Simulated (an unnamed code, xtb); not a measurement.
One start, two levels: ZrCl4 (intended: SMILES [Cl][Zr]([Cl])([Cl])[Cl]), all coordinates scaled by 1.25.

```xyz
5

Zr     0.0007    -0.0020    -0.0004
Cl     0.1017     0.5493    -2.7592
Cl     0.2128     2.4070     1.4402
Cl    -2.4436    -1.2517     0.6179
Cl     2.1283    -1.7026     0.7015
```
Charge 0, spin multiplicity 1.

With GFN2-xTB (xtb) the first stationary point (minimum) lies 84.2 kcal/mol below the start; the intended bonds are there; point group Td.

Task: What does PBE0/def2-TZVP with def2 ECPs, restricted as run in the unnamed code give from the same start?

Result: The same connectivity: the first stationary point (minimum) lies 117.6 kcal/mol below the start; the intended bonds are there; point group Td.
Bond lengths (Å): Zr1–Cl2 2.318, Zr1–Cl3 2.318, Zr1–Cl4 2.318, Zr1–Cl5 2.318; angles (°): Cl2–Zr1–Cl3 109.5, Cl2–Zr1–Cl4 109.5, Cl2–Zr1–Cl5 109.5, Cl3–Zr1–Cl4 109.5, Cl3–Zr1–Cl5 109.5, Cl4–Zr1–Cl5 109.5.  Bonds are judged by distance (1.2 times the sum of covalent radii, 1.32 for bridging hydrogen, 1.5 where pieces are held stiffly; atoms across a flat four-ring of two O, N, S or halogen bridges, and doubly bridged s-block atoms, are not joined).
